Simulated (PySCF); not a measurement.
One of the candidates below gave these computed data.

All candidates are C6H8F3OP.

- Dipole: 2.77 D [PBE0/pcSseg-1]
- Rotational structure: rotational constants A, B, C: 1.198, 0.697, 0.532 GHz [GFN2-xTB]
- 1H NMR: chemical shifts (computed TMS as zero) by class: 4.29 (3 H), 1.33 (2 H), 1.08 (3 H) ppm [GIAO PBE0/pcSseg-1]
- 13C NMR: chemical shifts (computed TMS as zero) by class: 169.6 (1 C), 132.6 (1 C), 86.7 (1 C), 65.1 (1 C), 39.4 (1 C), 12.8 (1 C) ppm [GIAO PBE0/pcSseg-1]
- NMR, other nuclei: isotropic shieldings of nuclei other than C and H, by class: 210 (1 O), 236 (3 F), 424 (1 P) ppm [GIAO PBE0/pcSseg-1]

Electronic properties: PySCF, gas phase, density fitting. Levels stand in brackets. One conformer (not necessarily the lowest) at the GFN2-xTB geometry, without solvent, vibrations or thermal averaging. Each NMR value is the plain mean over a class of atoms that symmetry, rotation or inversion makes alike.

Question: Which candidate is it?
A. `FC(F)=C(F)P1CCOCC1`
B. `O=P1(C(F)=C(F)F)CCCC1`
C. `CCP1C(OC)=C1C(F)(F)F`

Answer: C. It is `CCP1C(OC)=C1C(F)(F)F`. Numbering: `[CH3:1][CH2:2][P:3]1[C:4]([O:5][CH3:6])=[C:7]1[C:8]([F:9])([F:10])[F:11]`. 6 carbons fall into 6 classes; from least to most shielded: vinylic carbon bearing oxygen [C4] (169.6 ppm), CF3 carbon [C8] (132.6 ppm), fully substituted alkene carbon [C7] (86.7 ppm), methoxy carbon [C6] (65.1 ppm), chain sp3 carbon bound to phosphorus [C2] (39.4 ppm), methyl carbon [C1] (12.8 ppm). Hydrogen classes from least to most shielded: 3 H on a methoxy carbon, C6 (4.29 ppm), 2 H on an sp3 carbon bound to phosphorus, C2 (1.33 ppm), 3 H on a methyl carbon, C1 (1.08 ppm). The other shieldings belong to: 210 ppm, ether oxygen [O5]; 236 ppm, fluorine of a CF3 group [F9/F10/F11]; 424 ppm, phosphine phosphorus [P3]. The optimised geometry has point group C1 and is an asymmetric top.

The others, at the same levels:
- `O=P1(C(F)=C(F)F)CCCC1` fails: it has 4 carbon classes against 6; its computed 13C shifts are 170.7 (1 C), 140.7 (1 C), 31.6 (2 C), 28.1 (2 C) ppm, 1H shifts are 2.11 (2 H), 1.88 (2 H), 1.79 (2 H), 1.63 (2 H) ppm and rotational constant A is 1.556 GHz (against 1.198 GHz).
- `FC(F)=C(F)P1CCOCC1` fails: it has 4 carbon classes against 6; its computed 13C shifts are 168.5 (1 C), 141.6 (1 C), 69.1 (2 C), 27.5 (2 C) ppm, 1H shifts are 4.00 (4 H), 1.93 (4 H) ppm and rotational constant A is 1.902 GHz (against 1.198 GHz).

Each candidate is one conformer, not necessarily the lowest. The conformers computed, where there is a choice (atom-mapped SMILES and torsion angles):
- `[CH3:1][CH2:2][P:3]1[C:4]([O:5][CH3:6])=[C:7]1[C:8]([F:9])([F:10])[F:11]`: C1–C2–P3–C4 73°, P3–C4–O5–C6 -177°, C4–C7–C8–F9 -23°

The conformers of `O=P1(C(F)=C(F)F)CCCC1` and `FC(F)=C(F)P1CCOCC1` aren't listed.

Timing: 3 timed runs behind this (PBE0/pcSseg-1 NMR shielding; inputs of 19 atoms) took 51 s to 2.7 min of wall time each, on one thread of Arm Neoverse V1 or Arm Neoverse V2 (where recorded). Some hosts were shared with other jobs, which can slow a run.
